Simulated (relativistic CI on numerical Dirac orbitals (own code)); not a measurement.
# Forbidden transitions in Cf LXXI

Method of calculation: Dirac-Coulomb-Breit CI, separate exchange-only KLI orbitals for each configuration, a model potential for QED, unscaled Slater integrals (own radial code, finite nucleus).

Configurations in the expansion (outside the closed core [Ne]): 3s2 3p6 3d10, 3s2 3p6 3d9 4s, 3s2 3p6 3d9 4p, 3s2 3p6 3d9 4d, 3s2 3p5 3d10 4s, 3s2 3p6 3d9 4f, 3s2 3p6 3d8 4s2, 3s2 3p5 3d10 4p, 3s2 3p6 3d8 4s 4p, 3s2 3p5 3d10 4d, 3s2 3p6 3d9 5s, 3s2 3p6 3d8 4s 4d, 3s2 3p6 3d8 4p2, 3s2 3p5 3d10 4f, 3s 3p6 3d10 4s, 3s2 3p5 3d9 4s2, 3s2 3p6 3d9 5p, 3s2 3p6 3d8 4p 4d, 3s2 3p6 3d9 5d, 3s2 3p5 3d9 4s 4p, 3s2 3p6 3d9 5f, 3s 3p6 3d10 4p, 3s2 3p6 3d9 5g, 3s2 3p6 3d8 4d2, 3s2 3p5 3d9 4s 4d, 3s2 3p5 3d9 4p2, 3s 3p6 3d10 4d, 3s2 3p4 3d10 4s2, 3s 3p6 3d9 4s2, 3s2 3p5 3d10 5s, 3s2 3p6 3d9 6s, 3s2 3p5 3d9 4p 4d, 3s2 3p6 3d9 6p, 3s 3p6 3d10 4f, 3s2 3p5 3d10 5p, 3s2 3p6 3d9 6d. Levels of other configurations are missing.

```
λ vac (nm)                     Lower                          Upper  Type   A (s⁻¹)  log gf
   0.18943     3s2 3p6 3d10 1S_0 [1]      3s 3p6 3d10 4d 1D_2 [207]    E2  1.75e+12   -2.33
   0.19384     3s2 3p6 3d10 1S_0 [1]     3s2 3p5 3d10 4f 3F_2 [186]    E2  4.59e+12   -1.89
   0.19947     3s2 3p6 3d10 1S_0 [1]      3s2 3p6 3d9 5g 1D_2 [164]    E2  2.89e+12   -2.06
   0.20772     3s2 3p6 3d10 1S_0 [1]      3s2 3p6 3d9 5g 1D_2 [136]    E2  3.29e+12   -1.97
   0.24158     3s2 3p6 3d10 1S_0 [1]      3s2 3p5 3d10 4f 1D_2 [79]    E2  4.81e+12   -1.68
   0.27290     3s2 3p6 3d10 1S_0 [1]      3s2 3p5 3d10 4p 3P_2 [57]    E2  2.72e+11   -2.82
   0.28891     3s2 3p6 3d10 1S_0 [1]       3s2 3p6 3d9 4d 3D_2 [44]    E2  6.51e+10   -3.39
   0.30158   3s2 3p6 3d9 4s 3D_3 [2]   3s2 3p6 3d8 4s 4d 3D_3 [391]    E2  9.14e+10   -3.06
   0.30266   3s2 3p6 3d9 4s 1D_2 [3]   3s2 3p6 3d8 4s 4d 1P_1 [389]    E2  1.73e+11   -3.15
   0.30305   3s2 3p6 3d9 4s 3D_3 [2]   3s2 3p6 3d8 4s 4d 3P_2 [383]    E2  2.63e+11   -2.74
   0.30381   3s2 3p6 3d9 4s 1D_2 [3]   3s2 3p6 3d8 4s 4d 3F_4 [379]    E2  2.38e+11   -2.53
   0.30391   3s2 3p6 3d9 4s 3D_3 [2]   3s2 3p6 3d8 4s 4d 3F_4 [374]    E2  8.43e+10   -2.98
   0.30422     3s2 3p6 3d10 1S_0 [1]      3s2 3p5 3d10 4p 3D_2 [29]    E2  2.49e+11   -2.76
   0.30427   3s2 3p6 3d9 4s 3D_3 [2]   3s2 3p5 3d9 4s 4p 3G_5 [370]    E2  2.85e+11   -2.36
   0.30460   3s2 3p6 3d9 4s 3D_3 [2]   3s2 3p6 3d8 4s 4d 3G_5 [368]    E2  1.43e+11   -2.66
   0.30693     3s2 3p6 3d10 1S_0 [1]       3s2 3p6 3d9 4d 1D_2 [27]    E2  2.34e+11   -2.78
   0.36584  3s2 3p6 3d9 4p 3F°_3 [5]  3s2 3p6 3d8 4s 4p 3H°_5 [224]    E2  4.34e+10   -3.02
   0.39644   3s2 3p6 3d9 4s 3D_3 [2]     3s2 3p6 3d8 4s2 3F_4 [162]    E2  6.22e+10   -2.88
   0.39732  3s2 3p6 3d9 4p 3P°_2 [4]  3s2 3p6 3d8 4s 4p 3D°_3 [181]    E2  7.76e+10   -2.89
   0.39758  3s2 3p6 3d9 4p 3F°_3 [5]  3s2 3p6 3d8 4s 4p 3F°_4 [179]    E2  6.99e+10   -2.83
```

Terms are leading LS components. Brackets give the number of a level in order of energy, since labels repeat. The list gives strong lines, with weight on those to low levels, among the lowest 400 of 2285 levels, so that lines to higher ones, which can be the strongest, are missing. Levels whose partners in the same complex of configurations lie outside the list can be far off, and so can their lines. Rates are taken at the computed energies, electric ones in the length gauge.

At this charge energies of transitions that change n are usually good to better than 1 %, and those within a shell (Δn = 0) to a few per cent.

LS names give the leading component of a level, which can be under half, so a name can repeat, a term be missing and a line seem to break the LS rules.

Cost: the calculation behind this took 4.8 s on one thread (processor not recorded).
